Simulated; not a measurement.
The same redistribution along the group B, Al, Ga, In.

Isolated molecules relaxed with PBE0-D4/def2-TZVP; ΔE leaves out vibrations. CBS: MP2 limit from def2 TZ/QZ plus the TZ coupled-cluster correction, frozen cores. This one scheme is used for every species. DFT in def2-TZVPP. Elements past krypton have def2 core potentials. For Ga, Ge, In outer-core shells are correlated without core-valence functions, which leaves a few kJ/mol of doubt a bond. Scalar relativity is left out up to krypton. One conformer a species, not always the lowest.

```
                                                                                               reaction  ωB97X-V (eV)  ωB97M-V (eV)
                      `COB(O)S` + `[CH3][Ge]([NH2])([F])[SH]` → `COB(S)S` + `[CH3][Ge]([NH2])([OH])[F]`          0.63          0.66
`C[O][Al]([OH])[SH]` + `[CH3][Ge]([NH2])([F])[SH]` → `C[O][Al]([SH])[SH]` + `[CH3][Ge]([NH2])([OH])[F]`          0.18          0.20
`C[O][Ga]([OH])[SH]` + `[CH3][Ge]([NH2])([F])[SH]` → `C[O][Ga]([SH])[SH]` + `[CH3][Ge]([NH2])([OH])[F]`         -0.33         -0.34
`C[O][In]([OH])[SH]` + `[CH3][Ge]([NH2])([F])[SH]` → `C[O][In]([SH])[SH]` + `[CH3][Ge]([NH2])([OH])[F]`         -0.67         -0.68
```

(1) Give the CCSD(T)/CBS values in the same order. (An estimate is asked.)

Largest T1 diagnostic: 0.016, for `C[O][In]([OH])[SH]`.

## Answers

(1) The program gave: 0.62, 0.20, -0.34, -0.66 eV.

Wall-clock times of runs on species here (10 to 11 atoms): PBE0-D4/def2-TZVPP single point (10 runs), 2.9 to 7 s each on 2 to 4 threads; PBE0-D4/def2-TZVP vibrational analysis (2 runs), 2.3 to 3.9 min each on 4 threads. They ran on various AMD EPYC and Arm Neoverse processors. The hosts were shared with other jobs. The program was a development build.
